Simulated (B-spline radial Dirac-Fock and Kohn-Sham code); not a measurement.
**Scattering functions of Re³¹⁺**

System: rhenium as Re³¹⁺, [Kr] 4d8.

These are calculated numbers from a B-spline atomic structure program; the model is Dirac-Fock densities. f₀ is the Fourier transform of the spherical electron density, S the Waller-Hartree incoherent function, and s = sin θ/λ. The electron scattering factor follows from the Mott-Bethe formula f_e = 0.023934 Å⁻¹·(Z − f₀)/s².

| s (Å⁻¹) | f₀ | S | f_e (Å) |
| --- | --- | --- | --- |
| 0 | 44.000 | 0.000 | – |
| 0.04 | 43.952 | 0.040 | 464.443 |
| 0.06 | 43.891 | 0.091 | 206.820 |
| 0.07 | 43.852 | 0.123 | 152.140 |
| 0.09 | 43.756 | 0.203 | 92.319 |
| 0.12 | 43.569 | 0.359 | 52.242 |
| 0.15 | 43.329 | 0.557 | 33.689 |
| 0.19 | 42.932 | 0.882 | 21.261 |
| 0.24 | 42.316 | 1.381 | 13.581 |
| 0.31 | 41.250 | 2.229 | 8.406 |
| 0.39 | 39.779 | 3.366 | 5.542 |
| 0.5 | 37.419 | 5.122 | 3.598 |
| 0.64 | 34.081 | 7.488 | 2.391 |
| 0.82 | 29.704 | 10.474 | 1.612 |
| 1.04 | 24.901 | 13.828 | 1.109 |
| 1.33 | 20.141 | 17.729 | 0.742 |
| 1.7 | 16.368 | 21.879 | 0.486 |
| 2.17 | 13.329 | 25.820 | 0.313 |
| 2.77 | 10.124 | 29.371 | 0.202 |
| 3.54 | 7.055 | 32.668 | 0.130 |
| 4.52 | 5.174 | 35.648 | 0.082 |
| 5.77 | 4.125 | 38.221 | 0.051 |
| 7.36 | 3.054 | 40.251 | 0.032 |

f₀ starts at the number of electrons, 44, and has fallen to half at s ≈ 1.22 Å⁻¹. The sum of ⟨r²⟩ over the electrons is 4.098 bohr². For an ion f_e diverges as s goes to zero, because of the net charge.
